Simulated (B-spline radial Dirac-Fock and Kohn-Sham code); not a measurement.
## Ts 5f5/2: cross section and angular parameters

System: the Ts atom, configuration [Rn] 5f14 6d10 7s2 7p5 (predicted ground configuration); threshold 156.8 eV (orbital energy of the model). Model: Dirac-Hartree-Slater photoionisation with a Latter tail; cross sections with all multipoles, angular parameters from the dipole term and its interference with E2. Program: a radial B-spline solver.

For linearly polarised light dσ/dΩ = σ/(4π) [1 + β P₂(cos θ) + (δ + γ cos²θ) sin θ cos φ], with θ from the polarisation vector and φ the angle between the beam and the projection of the electron momentum on the plane normal to the polarisation.

```csv
hν (eV),σ (kb),β,γ,δ
300,461,1.050,-0.137,-0.038
342,122,1.310,-0.741,0.067
400,89.6,-0.797,-1.006,0.383
532,236,-0.417,-0.064,0.166
1000,236,0.566,0.049,0.007
1460,136,0.870,-0.030,0.005
1740,97.3,0.969,-0.036,0.014
1840,86.8,0.996,-0.032,0.017
2000,72.6,1.032,-0.021,0.023
2780,33.3,1.130,0.090,0.053
2910,29.7,1.138,0.114,0.057
4460,9.14,1.167,0.433,0.109
4610,8.29,1.166,0.464,0.113
5120,6.05,1.159,0.567,0.129
5270,5.54,1.156,0.597,0.133
5570,4.67,1.150,0.655,0.142
5600,4.59,1.150,0.660,0.143
5830,4.05,1.145,0.704,0.150
6000,?,?,?,?
7170,2.08,1.111,0.939,0.189
8047.8,1.42,1.088,1.079,0.214
12200,0.331,0.984,1.625,0.325
12600,0.294,0.974,1.669,0.335
15000,0.154,0.922,1.905,0.395
```

Task: Give the values at 6000 eV.

Result: σ = 3.70 kb, β = 1.141, γ = 0.735, δ = 0.155.

Values without a named source are computed, but for edge energies of neutral atoms, which are taken from tables.
